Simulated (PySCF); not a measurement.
NO (SMILES [N]=O), doublet, geometry from GFN2-xTB; PBE/cc-pVDZ, C-PCM(acetonitrile) in PySCF.

PySCF was given this input:
```python
from pyscf import gto, scf, dft, solvent

mol = gto.M(
    atom='''
N    -0.00000000   -0.00000000   -0.61623737
O     0.00000000    0.00000000    0.53920770
''',
    basis='cc-pvdz',
    spin=1,
    verbose=3,
)

mf = dft.UKS(mol)
mf.xc = 'pbe'
mf = mf.PCM()
mf.with_solvent.method = 'C-PCM'
mf.with_solvent.eps = 35.688
mf.kernel()
mf.analyze()
```

It wrote (shortened):

```
WARN: PCM is an experimental feature. It is still in testing.
Features and APIs may be changed in the future.

converged SCF energy = -129.771430382105  <S^2> = 0.75134623  2S+1 = 2.0013458
**** MO energy ****
                             alpha | beta                alpha | beta
MO #1   energy= -18.8855948283501  | -18.8768525020939  occ= 1 | 1
MO #2   energy= -14.1105276159853  | -14.0973486130004  occ= 1 | 1
MO #3   energy= -1.13924171739639  | -1.1219102373016   occ= 1 | 1
MO #4   energy= -0.602700143754415 | -0.575035695240734 occ= 1 | 1
MO #5   energy= -0.453309256933471 | -0.442120829729102 occ= 1 | 1
MO #6   energy= -0.452091648195792 | -0.404218140528324 occ= 1 | 1
MO #7   energy= -0.410175896781078 | -0.389864189785108 occ= 1 | 1
MO #8   energy= -0.144351445067864 | -0.11970353161625  occ= 1 | 0
MO #9   energy= -0.135097761995994 | -0.0752428979581303 occ= 0 | 0
MO #10  energy= 0.289479635812692  | 0.305026850056235  occ= 0 | 0
MO #11  energy= 0.625158672459078  | 0.646184339570046  occ= 0 | 0
MO #12  energy= 0.635147235312314  | 0.653872603211302  occ= 0 | 0
MO #13  energy= 0.641931969133228  | 0.67460904873258   occ= 0 | 0
MO #14  energy= 0.747901030269239  | 0.770933615691601  occ= 0 | 0
MO #15  energy= 0.80552202447788   | 0.814473210364534  occ= 0 | 0
MO #16  energy= 0.863836487855107  | 0.87459648827627   occ= 0 | 0

To work with the spin densities directly, `use mulliken_meta_spin()` only printing them here.

 ** Mulliken spin pop alpha/beta on meta-lowdin orthogonal AOs **
 ** Mulliken Spin Density (per atom)  **
spin density of  0 N =      0.67387
spin density of  1 O =      0.32613
 ** Mulliken pop alpha/beta on meta-lowdin orthogonal AOs **
 ** Mulliken atomic charges   ( Nelec_alpha | Nelec_beta ) **
charge of  0N =      0.04871  (     3.81258      3.13871 )
charge of  1O =     -0.04871  (     4.18742      3.86129 )
Dipole moment(X, Y, Z, Debye): -0.00000, -0.00000,  0.19923
```
